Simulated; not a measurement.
Sn, 50 electrons, occupied as [Kr] 4d10 5s2 5p2.

Method: Dirac Kohn-Sham, PBE, spin-unpolarised, spherical densities, finite nucleus; open shells fill j = l - 1/2 first; Fermi nuclear charge, rms radius 4.6519 fm; computed with a radial shooting solver on a logarithmic mesh with Libxc functionals.

Energy parts (hartree):
part                        energy
total                  -6178.86155
kinetic                 6505.84711
electron-nucleus      -14999.18003
Hartree                 2479.70375
exchange-correlation    -165.23237

Orbitals (lengths in bohr, moments of r in powers of bohr):
orbital  occ.  eigenvalue (hartree)   <1/r>      <r>  small-component weight
1s1/2       2             -1065.471   53.08  0.02905                3.37e-02
2s1/2       2             -160.7913   12.31   0.1251                7.14e-03
2p1/2       2             -150.1941   12.29   0.1058                7.16e-03
2p3/2       4             -141.7185   11.45   0.1112                6.83e-03
3s1/2       2             -31.02013   4.351   0.3391                2.06e-03
3p1/2       2             -26.71488   4.259   0.3299                2.01e-03
3p3/2       4             -25.16720   4.053   0.3411                1.92e-03
3d3/2       4             -17.55848   3.898   0.3125                1.80e-03
3d5/2       6             -17.23903   3.845   0.3161                1.78e-03
4s1/2       2              -4.90522   1.706   0.8186                5.56e-04
4p1/2       2              -3.47414   1.589   0.8657                4.95e-04
4p3/2       4              -3.19602   1.522   0.8955                4.68e-04
4d3/2       4              -0.95964   1.227    1.091                3.22e-04
4d5/2       6              -0.92141   1.209    1.106                3.14e-04
5s1/2       2              -0.37928  0.5376    2.405                7.06e-05
5p1/2       2              -0.14078  0.4065    3.170                3.94e-05
5p3/2       0              -0.12479  0.3855    3.332                3.55e-05

The highest occupied level is 5p1/2 at -3.831 eV. For comparison, the ionisation energy in NIST's Atomic Spectra Database is 7.344 eV (measured). In exact Kohn-Sham theory the highest level is minus the ionisation energy, but local and semilocal functionals leave it too shallow, through self-interaction and a potential that decays too fast; potentials with the right tail come closer. The density falls to 0.001 e/bohr^3 at r = 4.69 bohr. Summed over all electrons, <r^2> = 60.53 bohr^2, which gives a Langevin (diamagnetic) susceptibility term of -47.9 x 10^-6 cm^3/mol.

Beside tabulated values, note that spin-unpolarised runs miss the spin-polarisation part of the exchange energy of open shells.

The calculation behind this took 0.17 s on one thread (processor not recorded).
